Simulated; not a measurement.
Cartesian coordinates in Å:
```
O 3.758 -1.103 0.625
C 2.607 -1.051 0.477
N 1.411 -1.076 0.337
Ga 0.000 0.000 0.000
N -1.664 -0.697 -0.093
C -2.260 -1.739 -0.003
O -2.900 -2.705 0.069
N 0.253 1.771 -0.244
C -0.347 2.790 -0.474
O -0.857 3.810 -0.693
```

Charge 0, multiplicity 1.

(1) List the r2SCAN/def2-TZVPP orbital energies in eV. (Best estimate.)

Answers

(1) The calculation gave: Occupied: -10124.10, -1246.19, -1102.66, -1102.51, -1102.51, -517.47, -517.47, -517.47, -386.41, -386.40, -386.40, -277.08, -277.08, -277.08, -149.97, -102.95, -102.63, -102.63, -29.69, -29.69, -29.69, -25.15, -25.01, -25.01, -22.50, -22.41, -22.41, -22.28, -22.28, -15.82, -13.94, -13.94, -13.23, -12.87, -12.87, -12.29, -12.20, -12.20, -12.08, -12.08, -12.08, -8.69, -8.32, -8.32, -8.27, -8.07, -8.07. Lowest empty: -2.36, -2.00, -0.23, 0.08, 0.08, 0.50, 0.50, 1.01.
